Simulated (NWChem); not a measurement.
System: C$_{3}$H$_{5}$BO$_{2}$; SMILES CB1OC=CO1

The following NWChem deck was run.

```
start job
memory heap 200 mb stack 900 mb global 1100 mb
geometry units angstroms noautosym nocenter noautoz
  C      0.002896     2.211664     0.003269
  B      0.003442     0.653926     0.013480
  O     -1.123966    -0.147856     0.009109
  C     -0.670302    -1.436555    -0.003555
  C      0.670430    -1.438878    -0.003961
  O      1.127969    -0.151123     0.008450
  H     -0.782678     2.615682     0.659050
  H      0.974671     2.619758     0.314207
  H     -0.206596     2.584663    -1.013187
  H     -1.397230    -2.245249    -0.008974
  H      1.394975    -2.249661    -0.009809
end
basis spherical
  C library def2-svp
  B library def2-svp
  O library def2-svp
  H library def2-svp
end
dft
  xc b3lyp
  iterations 150
  mulliken
end
task dft energy
esp
  recalculate
  probe 0.07
  range 0.3
  factor 1.0
  spacing 0.02
end
task esp
```

Parts of the log:

```
             Northwest Computational Chemistry Package (NWChem) 7.3.0
             --------------------------------------------------------

                             Geometry "geometry" -> ""
                             -------------------------

 Output coordinates in angstroms (scale by  1.889725989 to convert to a.u.)

  No.       Tag          Charge          X              Y              Z
 ---- ---------------- ---------- -------------- -------------- --------------
    1 C                    6.0000     0.00289600     2.21166400     0.00326900
    2 B                    5.0000     0.00344200     0.65392600     0.01348000
    3 O                    8.0000    -1.12396600    -0.14785600     0.00910900
    4 C                    6.0000    -0.67030200    -1.43655500    -0.00355500
    5 C                    6.0000     0.67043000    -1.43887800    -0.00396100
    6 O                    8.0000     1.12796900    -0.15112300     0.00845000
    7 H                    1.0000    -0.78267800     2.61568200     0.65905000
    8 H                    1.0000     0.97467100     2.61975800     0.31420700
    9 H                    1.0000    -0.20659600     2.58466300    -1.01318700
   10 H                    1.0000    -1.39723000    -2.24524900    -0.00897400
   11 H                    1.0000     1.39497500    -2.24966100    -0.00980900

 Effective nuclear repulsion energy (a.u.)     219.2463366565

                                 NWChem DFT Module
                                 -----------------

 Summary of "ao basis" -> "ao basis" (spherical)
 ------------------------------------------------------------------------------
       Tag                 Description            Shells   Functions and Types
 ---------------- ------------------------------  ------  ---------------------
 C                          def2-svp                 6       14   3s2p1d
 B                          def2-svp                 6       14   3s2p1d
 O                          def2-svp                 6       14   3s2p1d
 H                          def2-svp                 3        5   2s1p

            General Information
            -------------------
          SCF calculation type: DFT
          Wavefunction type:  closed shell.
          No. of atoms     :    11
          No. of electrons :    44
           Alpha electrons :    22
            Beta electrons :    22
          Charge           :     0
          Spin multiplicity:     1
          Use of symmetry is: off; symmetry adaption is: off
          Maximum number of iterations: 150
          AO basis - number of functions:   109
                     number of shells:    51
          Convergence on energy requested:  1.00D-06
          Convergence on density requested:  1.00D-05
          Convergence on gradient requested:  5.00D-04

              XC Information
              --------------
                         B3LYP Method XC Potential
                     Hartree-Fock (Exact) Exchange  0.200
                        Slater Exchange Functional  0.800 local
                    Becke 1988 Exchange Functional  0.720 non-local
              Lee-Yang-Parr Correlation Functional  0.810
                  VWN I RPA Correlation Functional  0.190 local

             Grid Information
             ----------------
          Grid used for XC integration:  medium
          Radial quadrature: Mura-Knowles
          Angular quadrature: Lebedev.
          Tag              B.-S. Rad. Rad. Pts. Rad. Cut. Ang. Pts.
          ---              ---------- --------- --------- ---------
          C                   0.70       49          12.0       434
          B                   0.85       49          10.0       434
          O                   0.60       49          10.0       434
          H                   0.35       45          13.0       434
          Grid pruning is: on
          Number of quadrature shells:   519
          Spatial weights used:  Erf1

      Superposition of Atomic Density Guess
      -------------------------------------

 Sum of atomic energies:        -289.25712904

      Non-variational initial energy
      ------------------------------

 Total energy =    -292.837131
 1-e energy   =    -826.983654
 2-e energy   =     314.900186
 HOMO         =      -0.243217
 LUMO         =       0.067483

     ---------------------------------------------
      Total Density - Mulliken Population Analysis
     ---------------------------------------------

    Atom       Charge   Shell Charges
 -----------   ------   -------------------------------------------------------
    1 C    6     6.41   1.99  0.96  0.18  2.14  1.13  0.01
    2 B    5     4.51   1.99  0.82  0.13  1.19  0.21  0.17
    3 O    8     8.50   1.99  1.10  0.62  3.01  1.76  0.01
    4 C    6     5.84   1.99  0.94  0.27  1.83  0.75  0.06
    5 C    6     5.84   1.99  0.94  0.27  1.83  0.75  0.06
    6 O    8     8.49   1.99  1.10  0.62  3.01  1.76  0.01
    7 H    1     0.86   0.65  0.18  0.03
    8 H    1     0.87   0.65  0.18  0.03
    9 H    1     0.85   0.64  0.18  0.03
   10 H    1     0.91   0.67  0.22  0.02
   11 H    1     0.91   0.67  0.22  0.02

   convergence    iter        energy       DeltaE   RMS-Dens  Diis-err
 ---------------- ----- ----------------- --------- --------- ---------
 d= 0,ls=0.0,diis     1   -292.4066288388 -5.12D+02  1.08D-02  6.97D-01
 d= 0,ls=0.0,diis     2   -292.4094112898 -2.78D-03  5.57D-03  9.06D-01
 d= 0,ls=0.0,diis     3   -292.4894850245 -8.01D-02  1.36D-03  6.78D-02
 d= 0,ls=0.0,diis     4   -292.4953719219 -5.89D-03  3.75D-04  2.46D-03
 d= 0,ls=0.0,diis     5   -292.4956331223 -2.61D-04  8.91D-05  1.54D-04
  Resetting Diis
 d= 0,ls=0.0,diis     6   -292.4956524552 -1.93D-05  2.58D-05  1.08D-05
 d= 0,ls=0.0,diis     7   -292.4956538228 -1.37D-06  8.18D-06  2.68D-07
 d= 0,ls=0.0,diis     8   -292.4956538081  1.47D-08  4.49D-06  4.29D-07

         Total DFT energy =     -292.495653808098
      One electron energy =     -831.680340632857
           Coulomb energy =      359.371638918742
    Exchange-Corr. energy =      -39.433288750509
 Nuclear repulsion energy =      219.246336656526

 Numeric. integr. density =       43.999998703501

                       DFT Final Molecular Orbital Analysis
                       ------------------------------------

 Vector   20  Occ=2.000000D+00  E=-3.637636D-01
              MO Center= -1.2D-03, -1.4D-01,  2.0D-04, r^2= 2.2D+00
   Bfn.  Coefficient  Atom+Function         Bfn.  Coefficient  Atom+Function
  ----- ------------  ---------------      ----- ------------  ---------------
    32      0.450478   3 O  px               74      0.447646   6 O  px
    35      0.266882   3 O  px               77      0.266085   6 O  px
    18      0.205135   2 B  px               59     -0.192859   5 C  s
    45      0.190134   4 C  s                49      0.120396   4 C  px
    63      0.120342   5 C  px               58     -0.109431   5 C  s

 Vector   21  Occ=2.000000D+00  E=-3.607461D-01
              MO Center= -6.3D-03,  1.6D+00,  2.1D-03, r^2= 2.1D+00
   Bfn.  Coefficient  Atom+Function         Bfn.  Coefficient  Atom+Function
  ----- ------------  ---------------      ----- ------------  ---------------
     5      0.433482   1 C  py               19      0.317011   2 B  py
    16     -0.235448   2 B  s                 8      0.190577   1 C  py
    75      0.137204   6 O  py               33      0.135591   3 O  py
    95      0.121941   9 H  s                15     -0.114225   2 B  s
    85      0.113169   7 H  s                90      0.108738   8 H  s

 Vector   22  Occ=2.000000D+00  E=-2.392066D-01
              MO Center= -3.1D-03, -9.6D-01, -4.9D-03, r^2= 2.3D+00
   Bfn.  Coefficient  Atom+Function         Bfn.  Coefficient  Atom+Function
  ----- ------------  ---------------      ----- ------------  ---------------
    48      0.375460   4 C  pz               62      0.376565   5 C  pz
    51      0.259786   4 C  pz               65      0.260859   5 C  pz
    34     -0.225321   3 O  pz               76     -0.223363   6 O  pz
    20      0.206780   2 B  pz               37     -0.181574   3 O  pz
    79     -0.180116   6 O  pz               23     -0.142153   2 B  pz

 Vector   23  Occ=0.000000D+00  E= 2.525792D-02
              MO Center= -2.1D-02, -1.3D+00, -3.2D-03, r^2= 2.2D+00
   Bfn.  Coefficient  Atom+Function         Bfn.  Coefficient  Atom+Function
  ----- ------------  ---------------      ----- ------------  ---------------
    51      0.639908   4 C  pz               65     -0.635716   5 C  pz
    48      0.452419   4 C  pz               62     -0.447861   5 C  pz
    37     -0.232353   3 O  pz               34     -0.203305   3 O  pz
    79      0.203050   6 O  pz               76      0.175519   6 O  pz
    86     -0.089455   7 H  s                96      0.052074   9 H  s

 Vector   24  Occ=0.000000D+00  E= 3.852564D-02
              MO Center=  7.4D-03,  7.8D-01,  4.4D-02, r^2= 2.7D+00
   Bfn.  Coefficient  Atom+Function         Bfn.  Coefficient  Atom+Function
  ----- ------------  ---------------      ----- ------------  ---------------
    23     -0.610380   2 B  pz               20      0.557851   2 B  pz
    96     -0.529727   9 H  s                86      0.312232   7 H  s
    79      0.298782   6 O  pz               76      0.279708   6 O  pz
    37      0.270106   3 O  pz               34      0.250456   3 O  pz
     9     -0.205071   1 C  pz               95     -0.185132   9 H  s

 Vector   25  Occ=0.000000D+00  E= 6.344720D-02
              MO Center= -6.0D-02,  1.7D+00, -1.4D-01, r^2= 5.8D+00
   Bfn.  Coefficient  Atom+Function         Bfn.  Coefficient  Atom+Function
  ----- ------------  ---------------      ----- ------------  ---------------
     3      2.412735   1 C  s                17     -1.297298   2 B  s
    96     -0.926822   9 H  s                86     -0.859741   7 H  s
    91     -0.761915   8 H  s                73      0.464386   6 O  s
    31      0.460996   3 O  s                 2      0.171918   1 C  s
    22     -0.139083   2 B  py               50     -0.134560   4 C  py

     ---------------------------------------------
      Total Density - Mulliken Population Analysis
     ---------------------------------------------

    Atom       Charge   Shell Charges
 -----------   ------   -------------------------------------------------------
    1 C    6     6.02   1.98  0.90  0.10  2.15  0.86  0.02
    2 B    5     5.03   1.98  0.80  0.10  1.61  0.34  0.19
    3 O    8     8.17   1.99  1.10  0.60  2.90  1.57  0.02
    4 C    6     5.89   1.99  0.91  0.23  2.07  0.63  0.06
    5 C    6     5.89   1.99  0.91  0.23  2.07  0.63  0.06
    6 O    8     8.17   1.99  1.10  0.60  2.90  1.57  0.02
    7 H    1     0.96   0.73  0.20  0.03
    8 H    1     0.96   0.74  0.20  0.02
    9 H    1     0.96   0.73  0.20  0.03
   10 H    1     0.98   0.75  0.21  0.02
   11 H    1     0.98   0.75  0.21  0.02

     -------------------------------------------
      Total Density - Lowdin Population Analysis
     -------------------------------------------

    Atom       Charge   Shell Charges
 -----------   ------   -------------------------------------------------------
    1 C    6     6.13   1.96  0.57  0.31  1.91  1.32  0.05
    2 B    5     5.16   1.96  0.50  0.20  1.47  0.61  0.41
    3 O    8     7.98   1.97  0.88  0.55  2.73  1.83  0.03
    4 C    6     5.98   1.96  0.60  0.30  1.89  1.09  0.14
    5 C    6     5.98   1.96  0.60  0.30  1.89  1.09  0.14
    6 O    8     7.98   1.97  0.88  0.55  2.73  1.82  0.03
    7 H    1     0.95   0.62  0.26  0.07
    8 H    1     0.95   0.63  0.26  0.07
    9 H    1     0.95   0.62  0.26  0.07
   10 H    1     0.97   0.63  0.27  0.07
   11 H    1     0.97   0.63  0.27  0.07

     Multipole analysis of the density
     ---------------------------------

     L   x y z        total         alpha         beta         nuclear
     -   - - -        -----         -----         ----         -------
     0   0 0 0     -0.000000    -22.000000    -22.000000     44.000000

     1   1 0 0     -0.009782     -0.052626     -0.052626      0.095469
     1   0 1 0     -0.355455     -0.385954     -0.385954      0.416452
     1   0 0 1     -0.020524     -0.127120     -0.127120      0.233716

     2   2 0 0    -27.175549    -69.262743    -69.262743    111.349938
     2   1 1 0     -0.038041      0.023630      0.023630     -0.085300
     2   1 0 1     -0.000008      0.014998      0.014998     -0.030003
     2   0 2 0    -21.970235   -166.569827   -166.569827    311.169418
     2   0 1 1     -0.040598     -0.202034     -0.202034      0.363471
     2   0 0 2    -26.089066    -15.833847    -15.833847      5.578628

                     NWChem Electrostatic Potential Fit Module
                     -----------------------------------------

 Atom parameters

 Number of atoms is                                   11
 Number of basis functions is                        109

 Grid parameters

 Maximum number of grid points is                  41814
 Number of grid points is                          41813
 Grid range                                     0.300000 nm
 Grid spacing                                   0.020000 nm
 Probe radius                                   0.070000 nm
 Atom radius factor                             1.000000

 Atomic radii

    1    0.100000
    5    0.158000
    6    0.147000
    8    0.136000
 FASTESP  F
  using M.O. file = ./job.movecs

    Atom              Coordinates                           Charge

                                                  ESP

    1 C     0.000290    0.221166    0.000327   -0.428848
    2 B     0.000344    0.065393    0.001348    0.650310
    3 O    -0.112397   -0.014786    0.000911   -0.350499
    4 C    -0.067030   -0.143656   -0.000356   -0.018969
    5 C     0.067043   -0.143888   -0.000396   -0.019672
    6 O     0.112797   -0.015112    0.000845   -0.349512
    7 H    -0.078268    0.261568    0.065905    0.089922
    8 H     0.097467    0.261976    0.031421    0.086870
    9 H    -0.020660    0.258466   -0.101319    0.096769
   10 H    -0.139723   -0.224525   -0.000897    0.121770
   11 H     0.139498   -0.224966   -0.000981    0.121859
                                            ------------
                                               -0.000000

 Dipole moment                                  0.374411

 Quadrupole moment Qxx                         -7.607674
                   Qyy                         10.551655
                   Qzz                         -2.943981

 RMS deviation kJ/mol                           0.071280

 RRMS %                                        49.779464
```

Level: B3LYP/def2-SVP. Structure relaxed at the PBE0/def2-SVP level.
